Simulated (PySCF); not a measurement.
Order these species by their calculated properties.

Each SMILES stands for a single optimised conformer of the isolated species, non-relativistic unless stated; the electronic structure was computed with PySCF and density fitting.

Dipoles, sizes and rotational constants follow the conformer. The torsions of the flexible species, by atom-mapped SMILES:
- `[CH2:1]=[C:2]1[CH:3]=[CH:4][CH:5]=[CH:6][C:7]([C:8]([F:9])([F:10])[F:11])=[CH:12]1`: C6–C7–C8–F9 60°
- `[CH2-:1][CH:2][Si@@H:3]([CH3:4])[O:5][SiH3:6]`: C1–C2–Si3–C4 -171°, C2–Si3–O5–Si6 -16°
- `[CH3:1][CH2:2][S:3][CH2:4][CH2:5][C:6](=[O:7])[SiH3:8]`: C1–C2–S3–C4 -81°, C2–S3–C4–C5 -101°, S3–C4–C5–C6 80°, C4–C5–C6–O7 16°
- `[CH3:1][C:2]1=[CH:3][SiH2:4][C@@H:5]1[CH2:6][CH2:7][Cl:8]`: Si4–C5–C6–C7 81°, C5–C6–C7–Cl8 -58°
- `[CH2:1]=[C:2]([SiH3:3])[Si@@H:4]([Cl:5])[CH2:6][CH2:7][CH3:8]`: C1–C2–Si4–Cl5 7°, C2–Si4–C6–C7 -178°, Si4–C6–C7–C8 180°
- `[CH3:1][n+:2]1[cH:3][s:4][c:5]([O:6][CH:7]([F:8])[F:9])[cH:10]1`: S4–C5–O6–C7 10°, C5–O6–C7–F8 58°
- `[CH2:1]=[CH:2][C:3]1([CH:4]=[CH2:5])[CH2:6][C@H:7]1[C:8](=[O:9])[Cl:10]`: C1–C2–C3–C4 11°, C2–C3–C4–C5 -120°, C6–C7–C8–O9 21°
- `[CH2:1]=[C:2]([CH3:3])[Si@H:4]([CH3:5])[SiH2:6][CH2:7][Cl:8]`: C1–C2–Si4–C5 122°, C2–Si4–Si6–C7 160°, Si4–Si6–C7–Cl8 50°
- `[CH3:1][CH2:2][CH2:3][c:4]1[cH:5][cH:6][o:7][c:8](=[O:9])[cH:10]1`: C1–C2–C3–C4 68°, C2–C3–C4–C5 77°
- `[O:1]=[C:2]1[CH:3]=[C:4]([CH:5]2[CH2:6][CH2:7][CH2:8]2)[CH2:9][O:10]1`: C3–C4–C5–C6 13°

The conformers of `CC(=O)O[Si@H](O)N[SiH](N)N`, `CC(=O)[C@@H]1C=CC(=O)CC1`, `CC/C=C\CO[SiH2]S` and `C[C@@H]1[SiH2]CC[Si@@H]1CCl` aren't listed.

Task: Rank by smallest rotational constant, lowest first (GFN2-xTB).
A. `CC1=C[SiH2][C@@H]1CCCl`
B. `[CH2-][CH][Si@@H](C)O[SiH3]` [radical]
C. `CCSCCC(=O)[SiH3]`
D. `C=C1C=CC=CC(C(F)(F)F)=C1`

Result: D (0.518 GHz), C (0.617 GHz), A (0.708 GHz), B (1.082 GHz).

Task: Rank by HOMO–LUMO gap, highest first (PBE0/pcSseg-1 at GFN2-xTB geometries).
A. `C=C(C)[Si@H](C)[SiH2]CCl`
B. `C=C([SiH3])[Si@@H](Cl)CCC`
C. `CC(=O)[C@@H]1C=CC(=O)CC1`
D. `CCCc1ccoc(=O)c1`
E. `CC(=O)O[Si@H](O)N[SiH](N)N`
F. `C[n+]1csc(OC(F)F)c1`
G. `CCSCCC(=O)[SiH3]`
H. `C=CC1(C=C)C[C@H]1C(=O)Cl`

Result: E (7.44 eV), A (7.34 eV), B (7.22 eV), H (6.29 eV), F (5.80 eV), C (5.47 eV), D (5.29 eV), G (4.98 eV).

Task: Rank by HOMO energy, lowest first (PBE0/pcSseg-1 at GFN2-xTB geometries).
A. `CCCc1ccoc(=O)c1`
B. `N[SiH](N)N[Si@@H](O)OC(C)=O`
C. `CC/C=C\CO[SiH2]S`
D. `C[C@@H]1[SiH2]CC[Si@@H]1CCl`
E. `C[n+]1csc(OC(F)F)c1`
F. `C=C([SiH3])[Si@@H](Cl)CCC`
G. `C=C1C=CC=CC(C(F)(F)F)=C1`

Result: E (-12.31 eV), F (-7.98 eV), D (-7.67 eV), B (-7.49 eV), C (-7.25 eV), A (-6.91 eV), G (-6.11 eV).

Task: By how much do the two ends of that ranking differ?

Result: By 6.20 eV, between `C=C1C=CC=CC(C(F)(F)F)=C1` and `C[n+]1csc(OC(F)F)c1`.

Task: Rank by dipole moment, highest first (PBE0/pcSseg-1 at GFN2-xTB geometries).
A. `C=CC1(C=C)C[C@H]1C(=O)Cl`
B. `CC1=C[SiH2][C@@H]1CCCl`
C. `C=C([SiH3])[Si@@H](Cl)CCC`
D. `C(F)(C1C=CC=CC(=C)C=1)(F)F`
E. `CCCC1=CC(=O)OC=C1`
F. `O=C1C=C(C2CCC2)CO1`
G. `CCSCCC(=O)[SiH3]`

Result: F (6.04 D), E (5.39 D), A (3.32 D), D (2.79 D), B (2.52 D), G (1.78 D), C (1.33 D).

Task: Give the two extremes of that set in atomic units.

Result: `C=C([SiH3])[Si@@H](Cl)CCC`: 0.52 au; `O=C1C=C(C2CCC2)CO1`: 2.38 au.

Time and hardware: 14 timed runs behind this (inputs of 16 to 21 atoms) took 23 s to 3.1 min of wall time each (median 70 s), on one thread of various AMD EPYC, Arm Neoverse and Intel Xeon processors (where recorded). Some hosts were shared, so the times are rough.
